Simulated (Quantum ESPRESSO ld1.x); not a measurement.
All-electron atom: Md44+ in [Kr] 4d10 4f11. All-electron calculation, Dirac Kohn-Sham, relativistic LDA (MacDonald-Vosko exchange, VWN5 correlation), spin-unpolarised, spherical densities, point nucleus; open shells fill j = l - 1/2 first. Program: ld1.x of Quantum ESPRESSO 7.5.

Unscreened Slater integrals over Kohn-Sham orbitals (cm^-1). Large and small components are both included.

| integral | value |
|---|---|
| F0(4f7/2,4f7/2) | 707230 |
| F2(4f7/2,4f7/2) | 376100 |
| F4(4f7/2,4f7/2) | 245800 |
| F6(4f7/2,4f7/2) | 179950 |
| F0(4f7/2,4f5/2) | 712620 |
| F2(4f7/2,4f5/2) | 378080 |
| F4(4f7/2,4f5/2) | 246880 |
| G2(4f7/2,4f5/2) | 373040 |
| G4(4f7/2,4f5/2) | 243740 |
| G6(4f7/2,4f5/2) | 178430 |
| F0(4f7/2,4d5/2) | 673520 |
| F2(4f7/2,4d5/2) | 334680 |
| F4(4f7/2,4d5/2) | 216940 |
| G1(4f7/2,4d5/2) | 342840 |
| G3(4f7/2,4d5/2) | 236190 |
| G5(4f7/2,4d5/2) | 173400 |
| F0(4f7/2,4d3/2) | 685550 |
| F2(4f7/2,4d3/2) | 342860 |
| G3(4f7/2,4d3/2) | 244800 |
| G5(4f7/2,4d3/2) | 178990 |
| F0(4f5/2,4f5/2) | 718200 |
| F2(4f5/2,4f5/2) | 380300 |
| F4(4f5/2,4f5/2) | 248160 |
| F0(4f5/2,4d5/2) | 678060 |
| F2(4f5/2,4d5/2) | 334540 |
| F4(4f5/2,4d5/2) | 216070 |
| G1(4f5/2,4d5/2) | 337960 |
| G3(4f5/2,4d5/2) | 232970 |
| G5(4f5/2,4d5/2) | 171060 |
| F0(4f5/2,4d3/2) | 690390 |
| F2(4f5/2,4d3/2) | 343060 |
| G1(4f5/2,4d3/2) | 359020 |
| G3(4f5/2,4d3/2) | 245220 |
| F0(4d5/2,4d5/2) | 655280 |
| F2(4d5/2,4d5/2) | 333270 |
| F4(4d5/2,4d5/2) | 226180 |
| F0(4d5/2,4d3/2) | 665780 |
| F2(4d5/2,4d3/2) | 337200 |
| G2(4d5/2,4d3/2) | 333770 |
| G4(4d5/2,4d3/2) | 226650 |
| F0(4d3/2,4d3/2) | 677030 |
| F2(4d3/2,4d3/2) | 342430 |

Run time: the calculation behind this needed 0.74 s of wall time on one thread of Intel Xeon at 2.6 GHz. The host was shared, so the time is rough.
